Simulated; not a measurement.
Polarisability of the protactinium ion Pa+, [Rn] 5f2 7s2, at imaginary frequency. Method: scalar-relativistic Kohn-Sham, exchange-only LDA, spin-polarised, spherical densities, finite nucleus; open shells are filled with parallel spins first (spin-orbit coupling, left out, can overturn this in heavy ions); Fermi nuclear charge, rms radius 5.6995 fm; computed with a radial shooting solver on a logarithmic mesh with Libxc functionals. Response by self-consistent Sternheimer equations with the Hartree and adiabatic exchange-only LDA kernel, the relativistic mass of each level held fixed and spin-orbit coupling left out.

w (hartree),alpha1(iw) (bohr^3)
0.00266,86.73
0.0143,86.15
0.0360,83.25
0.0697,75.46
0.118,61.56
0.186,44.66
0.280,29.91
0.413,19.53
0.605,12.79
0.892,8.266
1.35,5.049
2.12,2.795
3.59,1.339
6.94,0.4947
17.5,0.1115

Static values: alpha1 = 86.75 bohr^3 (12.85 angstrom^3; uncoupled 195.9). C6 = 1164, triple-dipole C9 = 70200 atomic units. One-pole (London) frequency 4 C6 / (3 alpha1^2) = 0.206 hartree, against 0.324 for minus the highest occupied eigenvalue.

The calculation behind this took 2 s of wall time on one thread (processor not recorded).
